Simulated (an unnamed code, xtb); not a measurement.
**Relative energy of two isomers of C4H8B2Si**

We compare X, `BC1=CC([SiH3])=CB1`, a singlet, with Y, `BC1=CC=C([SiH3])B1`, a singlet. Both are isolated molecules in the gas phase, relaxed with PBE-D3(BJ)/def2-SVP; the shapes shown needn't be the lowest conformers.

X (Å):

```xyz
15

C    -1.9719    0.5185   -0.1169
C    -1.0252   -0.0275   -0.9551
C     0.2287   -0.5115   -0.2592
C     0.1144   -0.2828    1.0850
B    -3.3056    1.0783   -0.6335
B    -1.2784    0.4648    1.3118
Si    1.6891   -1.2995   -1.1550
H    -4.0944    1.6380    0.1077
H    -3.5886    0.9640   -1.8167
H    -1.1422   -0.1110   -2.0526
H     2.2649   -0.3272   -2.1503
H     1.2257   -2.5142   -1.9155
H     2.7385   -1.6890   -0.1545
H     0.8999   -0.5568    1.8063
H    -1.6798    0.9535    2.3487
```

Y (Å):

```xyz
15

C    -1.8830   -0.9757   -0.6260
C    -1.3251   -0.3030   -1.6934
C    -0.0762    0.4442   -1.3504
C     0.2652    0.3103   -0.0305
B    -3.1842   -1.7821   -0.7136
B    -1.0147   -0.4196    0.5830
Si    1.7779    1.0323    0.7966
H    -3.5986   -2.1508   -1.8016
H    -3.8193   -2.0708    0.2856
H    -1.7536   -0.2753   -2.7128
H     0.4818    1.0195   -2.1111
H     2.5684   -0.0588    1.4700
H     2.6542    1.7201   -0.2162
H     1.3720    2.0218    1.8573
H    -1.3857   -0.3306    1.7383
```

Energies in hartree; the thermal terms are from GFN2-xTB frequencies at re-optimised GFN2-xTB minima (ideal gas, soft modes damped towards free rotors, one conformer each, 298.15 K, 1 atm) and include the zero-point energy:

|  | X | Y |
| --- | --- | --- |
| E, CCSD(T)/def2-SVP | −494.997580 | −494.998969 |
| E, MP2/def2-SVP | −494.889086 | −494.891411 |
| E, MP2/def2-TZVPP | −495.377073 | −495.379499 |
| zero-point energy | 0.098670 | 0.098721 |
| H(298 K) − E | 0.108997 | 0.108990 |
| G(298 K) − E | 0.064889 | 0.065111 |

Correct the CCSD(T) difference for the basis set by the MP2 change, then work out ΔE, ΔE₀, ΔH and ΔG for X → Y in kcal/mol (1 Eh = 627.51 kcal/mol) and the equilibrium ratio [Y]/[X].

1. Differences Y − X: CCSD(T) −0.001389, MP2 in the small set −0.002325, MP2 in the large set −0.002426 Eh.
2. ΔE = −0.001389 + (−0.002426 − (−0.002325)) = −0.001490 Eh = −0.93 kcal/mol.
3. ΔE₀ = ΔE + ΔZPE = −0.001490 + (+0.000051) Eh = −0.90 kcal/mol.
4. ΔH = ΔE + (−0.000007) Eh = −0.94 kcal/mol.
5. ΔG = ΔE + (+0.000222) Eh = −0.80 kcal/mol, so ΔS = (ΔH − ΔG)/T = −2.0 J/(mol K).
6. kT = 0.9442 mEh, so K = [Y]/[X] = exp(−ΔG/kT) = exp(+1.34) ≈ 3.8.

The two are too close for this level to say which is favoured. An error of 1 kcal/mol in ΔG would change K by a factor of 5.4. Mirror images and further conformers aren't counted.

As drawn, both hold the same kinds of bond in the same numbers.

Other levels gave ΔE = −0.2 (GFN2-xTB); +1.4 (HF/STO-3G, GFN2-xTB geometries); −1.9 (r2SCAN-D4/def2-SVP, GFN2-xTB geometries); −1.8 (PBE-D3(BJ)/def2-SVP); −0.3 (HF/def2-SVP); −1.5 (MP2/def2-SVP); −0.9 (CCSD(T)/def2-SVP) kcal/mol. The correlated steps freeze 11 core orbitals. Programs: unnamed code, xtb 6.7.1.

Wall times with 15 atoms in the input: unnamed code (10 runs), 2 s to 3.5 min each. They ran on 2 threads of Intel Xeon at 2.5 GHz (Skylake/Cascade Lake). The hosts were shared, so the times are rough. The unnamed code was a development build.
